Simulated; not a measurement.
Basis-set series for C2H6OS2W, SMILES `C[O][W]([CH3])(=[S])=[S]`. Charge 0, multiplicity 1. W: def2 effective core potential. All single points use the PBE0-D4/def2-TZVP geometry. It is one conformer, not always the lowest.

```xyz
12

C     0.905   -1.974   -0.915
O     0.762   -0.788   -0.173
W    -0.395    0.187    0.872
C    -0.499    2.126    0.069
S     0.296    0.440    2.869
S    -2.382   -0.560    0.824
H    -0.072   -2.369   -1.200
H     1.488   -1.752   -1.811
H     1.440   -2.712   -0.314
H    -1.169    2.755    0.659
H    -0.874    2.077   -0.958
H     0.500    2.570    0.078
```

```csv
functional,basis,functions,energy (Eh),HOMO (eV),LUMO (eV)
PBE0-D4,def2-SVP,140,-1017.83944,-7.01,-2.34
PBE0-D4,def2-TZVPP,317,-1018.31245,-7.00,-2.34
ωB97M-V,def2-SVP,140,-1018.07323,-8.97,-0.29
ωB97M-V,def2-TZVPP,317,-1018.55275,-8.99,-0.33
```

(1) Give the rows for def2-QZVPP. (Estimate.)

## Answers

(1) Computed: 
| functional | basis | functions | energy (Eh) | HOMO (eV) | LUMO (eV) |
| --- | --- | --- | --- | --- | --- |
| PBE0-D4 | def2-QZVPP | 572 | -1018.34633 | -7.02 | -2.37 |
| ωB97M-V | def2-QZVPP | 572 | -1018.58515 | -9.01 | -0.38 |

Wall times of runs on this molecule (12 atoms): PBE0-D4/def2-SVP single point, 3.3 s; B97M-V/def2-TZVPP single point, 17 s; wB97M-V/def2-TZVPP single point, 33 s; PBE0-D4/def2-TZVP vibrational analysis, 9.7 min. They ran on 8 threads of AMD EPYC. The hosts were shared, and the program was a development build.
